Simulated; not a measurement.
Reactions of `B[Se][SiH2]C`.

Gas-phase electronic energies from the program, PBE0-D4/def2-TZVP geometries. CCSD(T)/CBS is the MP2 limit (def2-TZVPP, def2-QZVPP) plus CCSD(T) − MP2 in def2-TZVPP, frozen cores. This one scheme is used for every species. DFT in def2-TZVPP. For Se outer-core shells are correlated without core-valence functions, which leaves a few kJ/mol of doubt a bond. Scalar relativity is left out up to krypton. One conformer a species, not always the lowest.

```
                                                           reaction  CCSD(T)/CBS(def2) (eV)
`B[Se][SiH2]C` + `[CH3][AlH][CH3]` → `[CH3][AlH][SiH2]C` + `B[Se]C`                    1.10
                    `B[Se][SiH2]C` + `C=C` → `B[Se]C=C` + `C[SiH3]`                       ?
    `B[Se][SiH2]C` + `[NH2][AlH2]` → `C[SiH2][NH][AlH2]` + `B[SeH]`                    0.06
              `B[Se][SiH2]C` + `C[SeH]` → `C[SiH2][Se]C` + `B[SeH]`                       ?
                  `B[Se][SiH2]C` + `CCSS` → `C[SiH2]CSS` + `B[Se]C`                    0.73
   `B[Se][SiH2]C` + `N[PH][AlH2]` → `C[SiH2]N[PH][AlH2]` + `B[SeH]`                    0.04
                   `B[Se][SiH2]C` + `CBN` → `CBN[SiH2]C` + `B[SeH]`                    0.19
  `B[Se][SiH2]C` + `[SiH3][SiH3]` → `B[Se][SiH2][SiH3]` + `C[SiH3]`                    0.04
 `B[Se][SiH2]C` + `BN[SiH](C)C` → `BN([SiH2]C)[SiH](C)C` + `B[SeH]`                       ?
                 `B[Se][SiH2]C` + `BNC` → `BN(C)[SiH2]C` + `B[SeH]`                    0.22
```

Problem. Fill in the missing values. (Estimate.)

Solution. The program gave: `B[Se][SiH2]C` + `C=C` → `B[Se]C=C` + `C[SiH3]`: +0.97 eV; `B[Se][SiH2]C` + `C[SeH]` → `C[SiH2][Se]C` + `B[SeH]`: -0.03 eV; `B[Se][SiH2]C` + `BN[SiH](C)C` → `BN([SiH2]C)[SiH](C)C` + `B[SeH]`: +0.13 eV.

Largest T1 diagnostic: 0.014, for `B[Se][SiH2][SiH3]`.

Wall-clock times of runs on species here (5 to 21 atoms): PBE0-D4/def2-TZVPP single point (24 runs), 0.5 to 9 s each on 2 to 4 threads, plus one NVIDIA H100 GPU for one of the runs; PBE0-D4/def2-TZVP vibrational analysis (20 runs), 12 s to 4.6 min each on 2 to 4 threads. They ran on various AMD EPYC, Arm Neoverse and Intel Xeon processors (where recorded). Some hosts and some GPUs were shared, and the program was a development build.
